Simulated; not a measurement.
Born–Oppenheimer molecular dynamics of Cl2H2OSn (6 atoms, charge 0, multiplicity 1). It starts from a relaxed structure.

The calculation used RKS PBE0-D4/def2-SVP.

```
ensemble                      : NVE (velocity Verlet)
time step                     : 0.5 fs
steps asked                   : 150
starting velocities drawn for : 1000 K
masses                        : H 3.016 u
seed                          : 791310
```

Frames 2.5 fs apart, positions in Å.

Velocities at 45 fs (Å/ps):

```
Sn 0.03 -1.70 1.30
O 1.27 -1.71 -1.78
H 18.18 -10.35 -8.81
Cl 0.64 1.60 1.45
Cl -1.75 4.73 -4.73
H -13.06 12.03 5.71
```

```xyz
6
Properties=species:S:1:pos:R:3 time_fs=45 energy_less_start_eV=0.251 T=516
Sn -0.207 -0.140 -0.042
O -0.219 -0.615 1.888
H 0.702 -0.293 2.165
Cl 2.076 0.248 -0.342
Cl -1.161 1.860 -0.940
H -0.822 -1.466 -0.900
6
Properties=species:S:1:pos:R:3 time_fs=47.5 energy_less_start_eV=0.285 T=451
Sn -0.207 -0.144 -0.039
O -0.212 -0.617 1.884
H 0.727 -0.326 2.141
Cl 2.078 0.252 -0.339
Cl -1.165 1.871 -0.952
H -0.856 -1.436 -0.887
6
Properties=species:S:1:pos:R:3 time_fs=50 energy_less_start_eV=0.266 T=486
Sn -0.207 -0.148 -0.036
O -0.199 -0.615 1.880
H 0.716 -0.370 2.115
Cl 2.080 0.256 -0.335
Cl -1.169 1.881 -0.962
H -0.892 -1.412 -0.878
6
Properties=species:S:1:pos:R:3 time_fs=52.5 energy_less_start_eV=0.331 T=361
Sn -0.207 -0.151 -0.033
O -0.184 -0.612 1.877
H 0.699 -0.417 2.097
Cl 2.082 0.260 -0.332
Cl -1.173 1.890 -0.971
H -0.932 -1.394 -0.876
6
Properties=species:S:1:pos:R:3 time_fs=55 energy_less_start_eV=0.341 T=341
Sn -0.207 -0.154 -0.031
O -0.176 -0.609 1.870
H 0.718 -0.456 2.097
Cl 2.083 0.264 -0.329
Cl -1.175 1.896 -0.979
H -0.975 -1.384 -0.880
6
Properties=species:S:1:pos:R:3 time_fs=57.5 energy_less_start_eV=0.334 T=354
Sn -0.208 -0.156 -0.029
O -0.174 -0.607 1.863
H 0.769 -0.490 2.114
Cl 2.085 0.267 -0.325
Cl -1.177 1.901 -0.985
H -1.019 -1.378 -0.887
6
Properties=species:S:1:pos:R:3 time_fs=60 energy_less_start_eV=0.410 T=209
Sn -0.208 -0.158 -0.028
O -0.171 -0.604 1.858
H 0.806 -0.523 2.134
Cl 2.087 0.270 -0.322
Cl -1.178 1.904 -0.990
H -1.060 -1.374 -0.894
6
Properties=species:S:1:pos:R:3 time_fs=62.5 energy_less_start_eV=0.410 T=208
Sn -0.209 -0.158 -0.028
O -0.160 -0.600 1.858
H 0.804 -0.557 2.146
Cl 2.088 0.272 -0.320
Cl -1.178 1.905 -0.993
H -1.096 -1.367 -0.900
6
Properties=species:S:1:pos:R:3 time_fs=65 energy_less_start_eV=0.389 T=248
Sn -0.210 -0.159 -0.029
O -0.144 -0.597 1.861
H 0.770 -0.590 2.151
Cl 2.089 0.275 -0.317
Cl -1.177 1.904 -0.995
H -1.124 -1.356 -0.901
6
Properties=species:S:1:pos:R:3 time_fs=67.5 energy_less_start_eV=0.446 T=138
Sn -0.211 -0.159 -0.030
O -0.131 -0.593 1.867
H 0.744 -0.621 2.160
Cl 2.090 0.277 -0.315
Cl -1.176 1.901 -0.996
H -1.143 -1.340 -0.897
6
Properties=species:S:1:pos:R:3 time_fs=70 energy_less_start_eV=0.403 T=221
Sn -0.213 -0.158 -0.033
O -0.127 -0.590 1.871
H 0.761 -0.648 2.184
Cl 2.091 0.278 -0.313
Cl -1.174 1.896 -0.994
H -1.152 -1.321 -0.888
6
Properties=species:S:1:pos:R:3 time_fs=72.5 energy_less_start_eV=0.401 T=224
Sn -0.214 -0.157 -0.036
O -0.130 -0.586 1.874
H 0.801 -0.673 2.213
Cl 2.091 0.279 -0.311
Cl -1.171 1.890 -0.992
H -1.155 -1.300 -0.876
```

Of the whole run (75 fs, mean temperature of the second half 358 K): The conserved energy stayed within 0.15 meV per atom of its start (net change 0.12 meV per atom), so the integration is sound. A run of 0.075 ps of so small a system gives no equilibrium averages.

The run took 11 min on 1 thread of Intel(R) Xeon(R) Platinum 8375C CPU @ 2.90GHz (Ice Lake) (shared host), peak memory 0.2 GiB.
